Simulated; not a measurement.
C5H9O3, charge -1, singlet, geometry from GFN2-xTB (a state made from the parent by changing its charge) (a gas-phase anion, which may not be bound at this level); CCSD(T)/STO-3G run with an electronic-structure code.

Input for the program:
Input:
```yaml
crystal:
  periodic: [false, false, false]
  atoms:
    - {symbol: C, position_ang: [2.76428167, 0.02032316, 0.86952861]}
    - {symbol: C, position_ang: [1.61935046, -0.12416121, -0.12695538]}
    - {symbol: O, position_ang: [1.74840559, -0.69107871, -1.19529565]}
    - {symbol: O, position_ang: [0.53081980, 0.45026855, 0.33963106]}
    - {symbol: C, position_ang: [-0.73141036, 0.25234398, -0.30773061]}
    - {symbol: C, position_ang: [-1.46598556, 1.57603375, -0.39246745]}
    - {symbol: C, position_ang: [-1.62289177, -0.78122846, 0.52706274]}
    - {symbol: O, position_ang: [-2.82637619, -0.90020259, 0.05958777]}
    - {symbol: H, position_ang: [3.71423001, -0.00073276, 0.34211685]}
    - {symbol: H, position_ang: [2.65562580, 0.94510300, 1.42887293]}
    - {symbol: H, position_ang: [2.72735988, -0.81634912, 1.56509304]}
    - {symbol: H, position_ang: [-0.56533635, -0.16719652, -1.30447630]}
    - {symbol: H, position_ang: [-1.41389722, 2.08334797, 0.56928856]}
    - {symbol: H, position_ang: [-1.06289584, 2.22800338, -1.16842192]}
    - {symbol: H, position_ang: [-2.50371578, 1.32524240, -0.60645914]}
    - {symbol: H, position_ang: [-0.99847619, -1.73438772, 0.52675964]}
    - {symbol: H, position_ang: [-1.55575428, -0.39479586, 1.59921369]}
basis:
  gaussian:
    orbitals: STO-3G
total_charge: -1
magnetization: {spin_polarized: false}
correlation: {method: ccsd_t, electrons: outside_noble_gas}
accuracy: high
```

The log (banner, timings and long lists left out):

```
Functional definition: HF
1122 factors; integrals over basis functions are off by at most 4.7e-9 eV
mean field evaluation 1: about -11244.0008 eV, gradient 5.1e1 eV
mean field evaluation 2: about -11244.4942 eV, gradient 5.1e1 eV
mean field evaluation 4: about -11253.2787 eV, gradient 4.6e0 eV
mean field evaluation 8: about -11253.3948 eV, gradient 6.1e-2 eV
mean field evaluation 16: about -11244.0018 eV, gradient 5.1e1 eV
mean field -11253.38629073 eV, -413.5543183651 hartree, gradient 1.8e-8 eV, S^2 0.000000; 0 other end points of the search recorded, 0 dependent functions left out; unrestricted orbitals would lower it
8 core orbitals not correlated
reference -11253.38629073 eV, -413.5543183651 hartree; 24, 24 occupied and 17, 17 virtual orbitals, 1122 factors
second order -10.58590723 eV of doubles, -0.00000000 eV of singles
cycle   1  -11.90664307 eV  change    -1.3e0 eV  update   1.4e-1
cycle   2  -12.66542404 eV  change   -7.6e-1 eV  update   4.5e-2
cycle   3  -12.88641946 eV  change   -2.2e-1 eV  update   2.9e-2
cycle   4  -12.92732492 eV  change   -4.1e-2 eV  update   1.4e-2
cycle   5  -12.92929495 eV  change   -2.0e-3 eV  update   5.8e-3
cycle   6  -12.92799696 eV  change    1.3e-3 eV  update   3.1e-3
cycle   7  -12.92649575 eV  change    1.5e-3 eV  update   1.5e-3
cycle   8  -12.92527808 eV  change    1.2e-3 eV  update   9.4e-4
cycle   9  -12.92526745 eV  change    1.1e-5 eV  update   4.2e-4
cycle  10  -12.92545177 eV  change   -1.8e-4 eV  update   1.6e-4
cycle  11  -12.92555521 eV  change   -1.0e-4 eV  update   6.7e-5
cycle  12  -12.92557859 eV  change   -2.3e-5 eV  update   3.0e-5
cycle  13  -12.92558339 eV  change   -4.8e-6 eV  update   1.2e-5
cycle  14  -12.92556362 eV  change    2.0e-5 eV  update   5.5e-6
cycle  15  -12.92555513 eV  change    8.5e-6 eV  update   3.0e-6
cycle  16  -12.92555217 eV  change    3.0e-6 eV  update   1.6e-6
cycle  17  -12.92555005 eV  change    2.1e-6 eV  update   1.0e-6
cycle  18  -12.92554962 eV  change    4.3e-7 eV  update   4.8e-7
cycle  19  -12.92555000 eV  change   -3.9e-7 eV  update   2.8e-7
cycle  20  -12.92555040 eV  change   -4.0e-7 eV  update   1.8e-7
cycle  21  -12.92555049 eV  change   -8.8e-8 eV  update   9.5e-8
cycle  22  -12.92555047 eV  change    1.7e-8 eV  update   4.8e-8
cycle  23  -12.92554992 eV  change    5.5e-7 eV  update   1.6e-7
cycle  24  -12.92554987 eV  change    5.8e-8 eV  update   4.6e-8
cycle  25  -12.92554981 eV  change    5.9e-8 eV  update   2.1e-8
cycle  26  -12.92554981 eV  change   7.3e-10 eV  update   1.0e-8
cycle  27  -12.92554981 eV  change  -1.9e-10 eV  update   5.3e-9
perturbative correction -0.39730305 eV, -0.0146006179 hartree
Total energy: -11266.70914359 eV, -414.0439241771 hartree
```
